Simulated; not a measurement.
Reactions of `[NH2][GeH2][O]BF`.

Isolated molecules relaxed with PBE0-D4/def2-TZVP; ΔE leaves out vibrations. CCSD(T)/CBS adds triple-zeta CCSD(T) − MP2 to the extrapolated MP2 energy (def2 sets, frozen cores). This one scheme is used for every species. DFT in def2-TZVPP. For Ge outer-core shells are correlated without core-valence functions, which leaves a few kJ/mol of doubt a bond. Scalar relativity is left out up to krypton. Each species was taken in one conformer, which may not be the lowest.

```tsv
reaction	CCSD(T)/CBS(def2) (kJ/mol)
`[NH2][GeH2][O]BF` + H–F → `[NH2][GeH2][F]` + `OBF`	-28
`[NH2][GeH2][O]BF` + `N[SiH](O)F` → `[NH2][GeH2][O][SiH](N)F` + `OBF`	?
`[NH2][GeH2][O]BF` + `O[SiH2][SiH3]` → `FBO[SiH2][SiH3]` + `[NH2][GeH2][OH]`	11
`[NH2][GeH2][O]BF` + H₂ → `[NH2][GeH3]` + `OBF`	31
`[NH2][GeH2][O]BF` + trimethylsilanol → `C[Si](C)(C)OBF` + `[NH2][GeH2][OH]`	7
```

(1) Fill in the missing values. (Best estimate.)

Largest T1 diagnostic: 0.013, for `FBO[SiH2][SiH3]`.

Results:

(1) Computed: `[NH2][GeH2][O]BF` + `N[SiH](O)F` → `[NH2][GeH2][O][SiH](N)F` + `OBF`: -14.8 kJ/mol.

Wall times of runs on species here: PBE0-D4/def2-TZVP vibrational analysis (10 runs), 0.15 s to 2.2 min each. They ran on 2 to 4 threads of AMD EPYC 7R13 or Arm Neoverse V1 (where recorded), plus one NVIDIA H100 GPU for one of the runs. Some shared hosts and GPUs; development build.
